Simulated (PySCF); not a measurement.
PySCF input (M06-L/def2-TZVPD):

```python
from pyscf import gto, scf, dft

mol = gto.M(
    atom='''
    Sb    0.28375404    0.11655380    0.10060683
    F    -0.91931721    0.71699329   -1.17294688
    F    -0.68862232   -1.37746481    0.60284152
    ''',
    basis='def2-tzvpd',
    ecp='def2-tzvp',
    charge=1,
    spin=0,
    verbose=4,
)

mf = dft.RKS(mol, xc='m06l').density_fit(auxbasis='def2-universal-jkfit')
mf.grids.level = 4
mf.conv_tol = 1e-9
mf.max_cycle = 100
mf.max_memory = 1500
mf.kernel()
if not mf.converged:
    mf = mf.newton()
    mf.kernel(mf.make_rdm1())
mf.analyze()
```

End of the output:

```
Extra cycle  E= -439.907459001907  delta_E= 3.16e-11  |g|= 1.46e-05  |ddm|= 1.4e-05
converged SCF energy = -439.907459001907
**** SCF Summaries ****
Total Energy =                        -439.907459001906943
Nuclear Repulsion Energy =             133.849304503629185
One-electron Energy =                 -954.552706100721821
Two-electron Energy =                  380.795942595185693
Two-electron Coulomb Energy =          421.094999581991544
DFT Exchange-Correlation Energy =      -40.299056986805844
HOMO-LUMO gap [eV] =                     4.543618924726748
**** MO energy ****
MO #1   energy= -24.7404477464264  occ= 2
MO #2   energy= -24.7404148016984  occ= 2
MO #3   energy= -5.98402921678221  occ= 2
MO #4   energy= -4.23187445977984  occ= 2
MO #5   energy= -4.2222215216913   occ= 2
MO #6   energy= -4.21911549890286  occ= 2
MO #7   energy= -1.61383873868393  occ= 2
MO #8   energy= -1.61182018431989  occ= 2
MO #9   energy= -1.60710680105993  occ= 2
MO #10  energy= -1.60483721037399  occ= 2
MO #11  energy= -1.59721610829046  occ= 2
MO #12  energy= -1.4005964875242   occ= 2
MO #13  energy= -1.3756373987663   occ= 2
MO #14  energy= -0.806099224189378 occ= 2
MO #15  energy= -0.673153695607411 occ= 2
MO #16  energy= -0.641893247019375 occ= 2
MO #17  energy= -0.641235224711519 occ= 2
MO #18  energy= -0.617711054457962 occ= 2
MO #19  energy= -0.606660593492737 occ= 2
MO #20  energy= -0.587157832823504 occ= 2
MO #21  energy= -0.420182915728606 occ= 0
MO #22  energy= -0.310003891466931 occ= 0
MO #23  energy= -0.282759187412552 occ= 0
MO #24  energy= -0.145601934210415 occ= 0
MO #25  energy= -0.0951909418179033 occ= 0
MO #26  energy= -0.0902287745172002 occ= 0
MO #27  energy= -0.0865401428682889 occ= 0
MO #28  energy= -0.0739590418850362 occ= 0
MO #29  energy= -0.0733037006952903 occ= 0
MO #30  energy= -0.0666958201470202 occ= 0
MO #31  energy= -0.0626776056997539 occ= 0
MO #32  energy= -0.0560822517571188 occ= 0
MO #33  energy= 0.00203835966983305 occ= 0
MO #34  energy= 0.016782438470758  occ= 0
MO #35  energy= 0.0184426879918306 occ= 0
MO #36  energy= 0.0316743799979545 occ= 0
MO #37  energy= 0.0469173777757911 occ= 0
MO #38  energy= 0.0472092565598311 occ= 0
MO #39  energy= 0.0825062723732854 occ= 0
MO #40  energy= 0.0875458541768811 occ= 0
MO #41  energy= 0.10495646498242   occ= 0
MO #42  energy= 0.106834668122114  occ= 0
MO #43  energy= 0.118841148754118  occ= 0
MO #44  energy= 0.165734520775548  occ= 0
MO #45  energy= 0.206894088552123  occ= 0
MO #46  energy= 0.214126320180814  occ= 0
MO #47  energy= 0.233167781765388  occ= 0
MO #48  energy= 0.281631540448519  occ= 0
MO #49  energy= 0.309895026345121  occ= 0
MO #50  energy= 0.384280092021642  occ= 0
MO #51  energy= 0.385226594934521  occ= 0
MO #52  energy= 0.40049869483792   occ= 0
MO #53  energy= 0.429429378854512  occ= 0
MO #54  energy= 0.453441881702731  occ= 0
MO #55  energy= 0.473756040955827  occ= 0
MO #56  energy= 0.474200731512645  occ= 0
MO #57  energy= 0.4884509692162    occ= 0
MO #58  energy= 0.519185144152182  occ= 0
MO #59  energy= 0.51953705906538   occ= 0
MO #60  energy= 0.574218973835824  occ= 0
MO #61  energy= 0.580953520101424  occ= 0
MO #62  energy= 0.586943765695069  occ= 0
MO #63  energy= 0.607668296210008  occ= 0
MO #64  energy= 0.617907578389233  occ= 0
MO #65  energy= 0.76073736786703   occ= 0
MO #66  energy= 0.789624762496384  occ= 0
MO #67  energy= 0.8497446239656    occ= 0
MO #68  energy= 0.852372610161352  occ= 0
MO #69  energy= 0.871279921717253  occ= 0
MO #70  energy= 0.872530729626661  occ= 0
MO #71  energy= 0.913394673990547  occ= 0
MO #72  energy= 0.915721782879248  occ= 0
MO #73  energy= 0.946130496305321  occ= 0
MO #74  energy= 0.952240873223294  occ= 0
MO #75  energy= 1.02152163761523   occ= 0
MO #76  energy= 1.0277339019786    occ= 0
MO #77  energy= 1.04435756691753   occ= 0
MO #78  energy= 1.17143395641982   occ= 0
MO #79  energy= 1.32339311475957   occ= 0
MO #80  energy= 1.98700033007596   occ= 0
MO #81  energy= 2.01267539740929   occ= 0
MO #82  energy= 2.01673070986366   occ= 0
MO #83  energy= 2.04834324652347   occ= 0
MO #84  energy= 2.05125265012844   occ= 0
MO #85  energy= 2.052215483194     occ= 0
MO #86  energy= 2.06391189925801   occ= 0
MO #87  energy= 2.07675311875864   occ= 0
MO #88  energy= 2.08046959523403   occ= 0
MO #89  energy= 2.13194378447131   occ= 0
MO #90  energy= 2.14698687918007   occ= 0
MO #91  energy= 2.16134323647394   occ= 0
MO #92  energy= 2.26316700425447   occ= 0
MO #93  energy= 2.31542440752893   occ= 0
MO #94  energy= 2.36025145567453   occ= 0
MO #95  energy= 2.42663207922343   occ= 0
MO #96  energy= 2.59222324942498   occ= 0
MO #97  energy= 3.19010972922706   occ= 0
MO #98  energy= 3.19347887374184   occ= 0
MO #99  energy= 3.1986703515752    occ= 0
MO #100 energy= 3.27375019904474   occ= 0
MO #101 energy= 3.4057208163638    occ= 0
MO #102 energy= 3.65141335655194   occ= 0
MO #103 energy= 3.70434998730243   occ= 0
MO #104 energy= 3.97991129933651   occ= 0
MO #105 energy= 4.10928004391119   occ= 0
MO #106 energy= 6.75606613495076   occ= 0
MO #107 energy= 6.769391102991     occ= 0
[...]
```
